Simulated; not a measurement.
Reaction (substitution at a C–Se bond): `C=C[Se]CO` + `CCCCO` → `C=COCCCC` + `OC[SeH]`

Isolated molecules relaxed with PBE0-D4/def2-TZVP; ΔE leaves out vibrations. CBS: MP2 limit from def2 TZ/QZ plus the TZ coupled-cluster correction, frozen cores. Functionals use def2-TZVPP. B3LYP here is the variant with VWN-RPA as its local correlation; programs differ in this. For Se outer-core shells are correlated without core-valence functions, which leaves a few kJ/mol of doubt a bond. Scalar relativity is left out up to krypton. One conformer a species, not always the lowest.

`C=C[Se]CO`:

Cartesian coordinates in Å:
```
C 1.116 0.620 1.871
C 0.884 0.044 0.699
Se 0.505 0.993 -0.895
C -0.759 -0.324 -1.615
O -2.044 -0.249 -1.093
H 1.039 1.692 2.012
H 1.408 0.024 2.730
H 0.964 -1.034 0.577
H -0.823 -0.119 -2.683
H -0.293 -1.304 -1.465
H -1.997 -0.343 -0.137
```

`CCCCO`:

```xyz
15

C    -0.884   -1.785   -0.809
C     0.227   -0.937   -0.213
C    -0.189    0.507    0.015
C     0.916    1.349    0.621
O     0.558    2.706    0.783
H    -1.758   -1.807   -0.153
H    -0.561   -2.816   -0.967
H    -1.207   -1.386   -1.775
H     0.554   -1.376    0.737
H     1.101   -0.960   -0.873
H    -1.066    0.533    0.676
H    -0.500    0.964   -0.932
H     1.789    1.351   -0.038
H     1.236    0.910    1.578
H    -0.216    2.746    1.350
```

`C=COCCCC`:

Cartesian coordinates in Å:
```
C 0.158 3.025 0.686
C 1.094 2.079 0.690
O 0.927 0.747 0.716
C -0.406 0.270 0.735
C -0.375 -1.240 0.738
C 0.310 -1.861 -0.473
C -0.360 -1.534 -1.798
H 0.469 4.060 0.662
H -0.902 2.818 0.707
H 2.151 2.325 0.671
H -0.941 0.659 -0.140
H -0.915 0.649 1.629
H -1.413 -1.589 0.798
H 0.122 -1.576 1.653
H 1.353 -1.533 -0.498
H 0.332 -2.946 -0.336
H -0.315 -0.466 -2.024
H 0.126 -2.059 -2.623
H -1.414 -1.829 -1.793
```

`OC[SeH]`:

Cartesian coordinates in Å:
```
O 1.286 0.602 -0.064
C 0.307 -0.362 -0.270
Se -1.510 0.344 -0.564
H 1.039 1.142 0.692
H 0.230 -1.083 0.548
H 0.561 -0.889 -1.187
H -1.913 0.247 0.845
```

```tsv
level	ΔE (kJ/mol)	difference from CCSD(T)/CBS
PBE-D4	5.3	-6.6
r2SCAN-D4	2.7	-9.2
B3LYP-D4	3.0	-8.9
B2PLYP	7.4	-4.5
PBE	6.7	-5.2
r2SCAN	3.6	-8.3
HF/def2-TZVPP	1.6	-10.3
MP2/def2-TZVPP	15.3	3.4
SCS-MP2/def2-TZVPP	13.5	1.6
CCSD/def2-TZVPP	8.9	-3.0
CCSD(T)/def2-TZVPP	9.6	-2.3
HF/def2-QZVPP	1.7	-10.2
SCS-MP2/def2-QZVPP	15.0	3.1
HF/CBS(def2)	1.7	-10.2
MP2/CBS(def2)	17.7	5.8
CCSD/CBS(def2)	11.2	-0.7
CCSD(T)/CBS	11.9	0
```

Largest T1 diagnostic among the species: 0.011.

In def2-TZVPP, CCSD(T) changes the Hartree–Fock value by +8.0 kJ/mol (the triples alone add +0.7 kJ/mol) and MP2 changes it by +13.8 kJ/mol.

CCSD(T)/CBS has its own doubt, a few kJ/mol and more with outer-core shells, so smaller differences from it don't rank the levels.

Wall-clock times of runs on species here (7 to 19 atoms): PBE-D4/def2-TZVPP single point (4 runs), 1.8 to 11 s each on 2 to 4 threads, plus one NVIDIA H100 GPU for one of the runs; r2SCAN-D4/def2-TZVPP single point (4 runs), 3.6 to 13 s each on 2 to 4 threads, plus one NVIDIA H100 GPU for one of the runs; PBE0-D4/def2-TZVP relaxation (4 runs), 23 s to 2.5 min each on 2 to 4 threads, plus one NVIDIA H100 GPU for one of the runs; CCSD(T)/def2-TZVPP single point (4 runs), 41 s to 16 min each on 2 to 4 threads, plus one NVIDIA H100 GPU for one of the runs. They ran on various AMD EPYC and Arm Neoverse processors (where recorded). Some hosts and some GPUs were shared with other jobs. The program was a development build.
